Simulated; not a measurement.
Reactions of C2H8GaN (`C[NH][GaH][CH3]`).

Isolated molecules relaxed with PBE0-D4/def2-TZVP; ΔE leaves out vibrations. CCSD(T)/CBS is the MP2 limit (def2-TZVPP, def2-QZVPP) plus CCSD(T) − MP2 in def2-TZVPP, frozen cores. Functionals use def2-TZVPP. def2 core potentials past Kr. For Br, Ga, Se, Sn outer-core shells are correlated without core-valence functions, which leaves a few kJ/mol of doubt a bond. Scalar relativity is left out up to krypton. Each species was taken in one conformer, which may not be the lowest. Close contacts that the SMILES don't draw, and that count in the energies: Br···Ga 2.83 Å in `[CH3][GaH][CH2]Br`.

```tsv
reaction	CCSD(T)/CBS(def2) (kJ/mol)
`C[NH][GaH][CH3]` + `O=C=[N][SnH3]` → `C[NH][GaH2]` + `[CH3][SnH2][N]=C=O`	-3
`C[NH][GaH][CH3]` + `BN[SiH3]` → `BN(C)[SiH3]` + `[CH3][GaH][NH2]`	-9
`C[NH][GaH][CH3]` + `CC(O)CO` → `[CH3][GaH][CH2]O` + `CNC(C)O`	?
`C[NH][GaH][CH3]` + `SC1=C[SiH2]1` → `C[NH][GaH][SH]` + `CC1=C[SiH2]1`	-95
`C[NH][GaH][CH3]` + `CB(C)Cl` → `[CH3][GaH][Cl]` + `CNB(C)C`	-112
`C[NH][GaH][CH3]` + `N#CC[SeH]` → `C[Se]CC#N` + `C[NH][GaH2]`	24
`C[NH][GaH][CH3]` + `CC(=N)CBr` → `[CH3][GaH][CH2]Br` + `CNC(C)=N`	?
```

(1) Fill in the missing values. (Best estimate.)

Largest T1 diagnostic: 0.016, for `O=C=[N][SnH3]`.

Answers

(1) The calculation gave: `C[NH][GaH][CH3]` + `CC(O)CO` → `[CH3][GaH][CH2]O` + `CNC(C)O`: +109.2 kJ/mol; `C[NH][GaH][CH3]` + `CC(=N)CBr` → `[CH3][GaH][CH2]Br` + `CNC(C)=N`: +24.5 kJ/mol.

Wall-clock times of runs on species here (7 to 15 atoms): PBE0-D4/def2-TZVPP single point (21 runs), 1 to 6 s each on 2 to 4 threads; PBE0-D4/def2-TZVP vibrational analysis (16 runs), 32 s to 4.1 min each on 2 to 4 threads, plus one NVIDIA H100 GPU for one of the runs. They ran on various AMD EPYC, Arm Neoverse and Intel Xeon processors (where recorded). Some hosts and some GPUs were shared with other jobs. The program was a development build.
